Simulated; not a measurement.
All-electron atom: Po LXII in [Ar] 3d5 (the NIST ground configuration).

All-electron calculation, scalar-relativistic Kohn-Sham, LDA (Slater exchange, VWN5 correlation), spin-polarised, spherical densities, finite nucleus; open shells are filled with parallel spins first (spin-orbit coupling, left out, can overturn this in heavy ions); Fermi nuclear charge, rms radius 5.5628 fm. Program: a radial shooting solver on a logarithmic mesh with Libxc functionals.

Energy parts (hartree):
part                       energy
total                 -18505.3684
kinetic                21476.4058
electron-nucleus      -42169.6891
Hartree                 2420.0935
exchange-correlation    -232.1786

Orbitals (lengths in bohr, moments of r in powers of bohr; r(max) is where P^2 peaks; r(90%) holds 90 % of the orbital's charge):
orbital  occ.  eigenvalue (hartree)      <r>    r(max)  r(90%)
1s up       1             -3580.675  0.01555  0.009489  0.0285
1s down     1             -3580.640  0.01555  0.009489  0.0285
2s up       1             -772.5385  0.06514   0.05519   0.101
2s down     1             -771.4846  0.06509   0.05515   0.101
2p up       3             -682.6347  0.05935   0.04611  0.0968
2p down     3             -681.7484  0.05928   0.04607  0.0967
3s up       1             -289.7659   0.1619    0.1521   0.236
3s down     1             -288.5556   0.1622    0.1522   0.237
3p up       3             -263.7741   0.1622    0.1515   0.241
3p down     3             -262.5771   0.1625    0.1517   0.242
3d up       5             -241.2006   0.1449    0.1217   0.222
3d down     0             -239.7228   0.1452    0.1219   0.222
4s up       0             -148.5401   0.3104    0.3108   0.438
4s down     0             -148.1051   0.3111    0.3115   0.439
4p up       0             -138.3041   0.3174    0.3189   0.452
4p down     0             -137.8836   0.3182    0.3197   0.453

The highest occupied level is 3d up at -6563.4 eV. The density falls to 0.001 e/bohr^3 at r = 0.54 bohr. For comparison, the ionisation energy in NIST's Atomic Spectra Database is 6557 eV (theoretical). In exact Kohn-Sham theory the highest level is minus the ionisation energy; the functional's error, spin-orbit coupling or QED terms that a run lacks, the filling of open shells and the uncertainty of a tabulated value can all part the two. The electron density at the nucleus is 3.456e+06 e/bohr^3 (large components only). The spin density at the nucleus is -188.2 e/bohr^3 (1s -47.7, 2s -438.8, 3s 298.3). Spin moment in Bohr magnetons: 5. Summed over all electrons, <r^2> = 0.4008 bohr^2, which gives a Langevin (diamagnetic) susceptibility term of -0.317 x 10^-6 cm^3/mol.

Run time: the run behind this needed 0.12 s (wall time) on one thread (processor not recorded).
